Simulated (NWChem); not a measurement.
System: CH7BS; SMILES of its parts BC.S

NWChem input:

```
start job
memory heap 200 mb stack 900 mb global 1100 mb
geometry units angstroms noautosym nocenter noautoz
  B     -0.773398    -0.709117     0.000000
  H     -1.448535    -0.616024     1.015859
  H     -1.448535    -0.616024    -1.015859
  C      0.406513    -1.788096     0.000000
  H      1.054436    -1.740900    -0.892536
  H     -0.046295    -2.794747     0.000000
  H      1.054436    -1.740900     0.892536
  S     -0.004343     1.170645     0.000000
  H      0.932664     1.122015     0.977289
  H      0.932664     1.122015    -0.977289
end
basis spherical
  * library 6-31g*
end
dft
  xc hfexch
  iterations 150
  mulliken
end
task dft energy
esp
  recalculate
  probe 0.07
  range 0.3
  factor 1.0
  spacing 0.02
end
task esp
```

Structure relaxed at the PBE0/def2-SVP level.

Atomic charges in e: unrestrained fits to the electrostatic potential beside Mulliken populations; buried atoms are poorly determined by the fit.

Atoms are numbered as in the input.

Problem. What results follow from this input? (Hartree-Fock/6-31G* (spherical d).) Quantities: ESP B1; Mulliken B1; ESP C4; Mulliken C4; ESP S8; Mulliken S8; relative RMS misfit of the potential (%).

Solution. The ESP B1 is 0.50 and the Mulliken B1 is 0.07. The ESP C4 is -0.38. The Mulliken C4 comes out as -0.64 and the ESP S8 is -0.13. The Mulliken S8 is -0.02 and the relative RMS misfit of the potential (%) comes out as 28.
